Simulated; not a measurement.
C₁₂H₈F₆IP (relaxed from a model of dibenziodolium hexafluorophosphate, whose bonding it doesn't keep), 28 atoms. Hardware: 2 threads of AMD EPYC 7R13 on a shared host and a share (18 GiB) of an NVIDIA H100 80GB HBM3.

In the def2 sets I takes a core potential; there is no spin–orbit coupling. Correlated methods freeze 27 core orbitals; core or outer-core shells of I are correlated, in sets that lack core-valence functions. Single mean-field runs in def2-TZVP are fitted with def2-universal-jkfit.

(1) How many basis functions does each of these runs have, and roughly what does it cost? ωB97X-V/def2-TZVP, charge 0 singlet, energy, from earlier orbitals; MP2/def2-SVP, charge 0 singlet, energy, from earlier orbitals; PBE-D4/def2-TZVP, charge -1 doublet, energy, from earlier orbitals; RPA@PBE/def2-SVP, charge 0 singlet, energy, from earlier orbitals; PBE0-D4/def2-SVP, charge 0 singlet, energy, from earlier orbitals; PBE-D4/def2-TZVP, charge -1 doublet at the geometry of the charge 0 singlet, energy, from earlier orbitals; PBE0-D4/def2-TZVP, charge -1 doublet at the geometry of the charge 0 singlet, energy; r2SCAN-D4/def2-TZVP, charge 0 singlet, energy, from earlier orbitals; PBE0-D4/def2-TZVP, charge 1 doublet at the geometry of the charge 0 singlet, energy; PBE with 10 % exact exchange/def2-SVP, charge 0 singlet, energy, from earlier orbitals; LC-ωPBE/def2-TZVP, charge 1 doublet at the geometry of the charge 0 singlet, energy, from earlier orbitals; PBE with 50 % exact exchange/def2-SVP, charge 0 singlet, energy, from earlier orbitals.

Answers

(1) Other jobs shared the machine, so times can vary by a factor of up to 3. A dash marks memory too small to be measured apart from the calling script's.

```
                                                                                                       run  functions  fitting or Cholesky vectors  wall time  peak host memory (GiB)
                                         PBE0-D4/def2-SVP, charge 0 singlet, energy, from earlier orbitals        336                         3433      3.7 s                       –
                                             MP2/def2-SVP, charge 0 singlet, energy, from earlier orbitals        336                         3433      5.5 s                       –
                                      r2SCAN-D4/def2-TZVP, charge 0 singlet, energy, from earlier orbitals        693                         1852      5.5 s                       –
                    PBE with 10 % exact exchange/def2-SVP, charge 0 singlet, energy, from earlier orbitals        336                         3433      5.5 s                       –
                                         RPA@PBE/def2-SVP, charge 0 singlet, energy, from earlier orbitals        336                         3433      6.5 s                     1.7
                    PBE with 50 % exact exchange/def2-SVP, charge 0 singlet, energy, from earlier orbitals        336                         3433        7 s                       –
                                        ωB97X-V/def2-TZVP, charge 0 singlet, energy, from earlier orbitals        693                         1852      9.5 s                     1.2
                                        PBE-D4/def2-TZVP, charge -1 doublet, energy, from earlier orbitals        693                         1852       11 s                       –
PBE-D4/def2-TZVP, charge -1 doublet at the geometry of the charge 0 singlet, energy, from earlier orbitals        693                         1852       15 s                     1.3
                      PBE0-D4/def2-TZVP, charge -1 doublet at the geometry of the charge 0 singlet, energy        693                         1852       15 s                     1.3
                       PBE0-D4/def2-TZVP, charge 1 doublet at the geometry of the charge 0 singlet, energy        693                         1852       16 s                     1.2
LC-ωPBE/def2-TZVP, charge 1 doublet at the geometry of the charge 0 singlet, energy, from earlier orbitals        693                         1852       17 s                     1.2
```
